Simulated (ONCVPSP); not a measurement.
# Transferability test, ONCV potential for Th (Z = 90)

- Element: Th
- Generator: ONCVPSP 4.0.1
- Type: optimised norm-conserving Vanderbilt (ONCV)
- Functional: PBE
- Relativity: scalar-relativistic
- Frozen core: [Xe] 4f14 5d10
- Valence charge: 12
- Reference configuration: 6s2 6p6 6d2 7s2
- Partial waves: 6s+7s: rc 2.45 bohr, ncon 4, nbas 7, qcut 5.2 1/bohr, 2 projectors; 6p: rc 3.05 bohr, ncon 4, nbas 7, qcut 4.3 1/bohr, 2 projectors, debl 0.5 Ha; 6d: rc 4.00 bohr, ncon 5, nbas 10, qcut 4.2 1/bohr, 1 projector; f scattering state at 0.08 Ha: rc 4.20 bohr, ncon 3, nbas 7, qcut 2.6 1/bohr, 2 projectors, debl 3.1 Ha
- Local potential: polynomial inside 1.70 bohr (lpopt 5, dvloc0 6 Ha)
- Core correction: Teter function fitted to the true core (icmod 2), fcfact 0.65

In the p channel the program set the typed energies aside and used -0.857, 0.250 Ha. In the f channel the program set the typed energies aside and used -0.140, 2.960 Ha.

Energies are relative to the spin-unpolarised reference configuration 6s2 6p6 6d2 7s2; without spin polarisation the order of configurations can differ from experiment.

| valence configuration | charge | ΔE all-electron (eV) | error AE − PS (meV) |
| --- | --- | --- | --- |
| 6s2 6p6 6d2 7s1 | +1 | 6.886 | -3.1 |
| 6s2 6p6 6d2 7s0 | +2 | 19.070 | -9.0 |
| 6s2 6p6 6d1 7s0 | +3 | 37.888 | +6.3 |
| 6s2 6p6 6d2 7s1.5 | +0.5 | 2.812 | -1.2 |

Levels in the configuration 6s2 6p6 6d2 7s1:

```
level  all-electron (eV)  pseudo (eV)
   6s            -51.901      -51.920
   6p            -29.331      -29.334
   6d             -8.652       -8.647
   7s             -9.457       -9.459
```

Cost: the ONCVPSP run behind this took 5.1 s (wall time) on one thread (processor not recorded).
